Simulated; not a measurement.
La I, configuration [Xe] 5d1 6s2. Method: Dirac Kohn-Sham, PBE, spin-unpolarised, spherical densities, point nucleus; open shells fill j = l - 1/2 first; computed with a radial shooting solver on a logarithmic mesh with Libxc functionals.

Radial electron density D(r) = 4 pi r^2 rho(r):

```
   r/bohr * D(r) (the largest magnitude, 97.6, reaches the edge; | marks zero)
 0.001661 |  *
 0.002288 |     *
 0.003125 |        *
 0.004304 |             *
 0.005927 |                    *
 0.008097 |                             *
  0.01115 |                                     *
  0.01536 |                                         *
  0.02098 |                                         *
  0.02889 |                                     *
  0.03947 |                                     *
  0.05436 |                                              *
  0.07485 |                                                      *
   0.1023 |                                                *
   0.1408 |                                       *
   0.1939 |                                             *
   0.2649 |                                         *
   0.3649 |                     *
   0.4985 |                *
   0.6865 |                 *
   0.9453 |        *
    1.291 |    *
    1.779 |  *
     2.43 | *
    3.346 |*
    4.608 *
    6.295 *
    8.669 *
    11.94 *
```

D(r) has 4 maxima, at r = 0.0176, 0.0773, 0.219, 0.609 bohr, and minima at 0.0342, 0.144, 0.446 bohr, inside which lie 2.03, 11.20, 28.92 electrons.

Run time: the calculation behind this needed 0.16 s of wall time on one thread of Arm Neoverse V2. The host was shared with other jobs, which can slow a run.
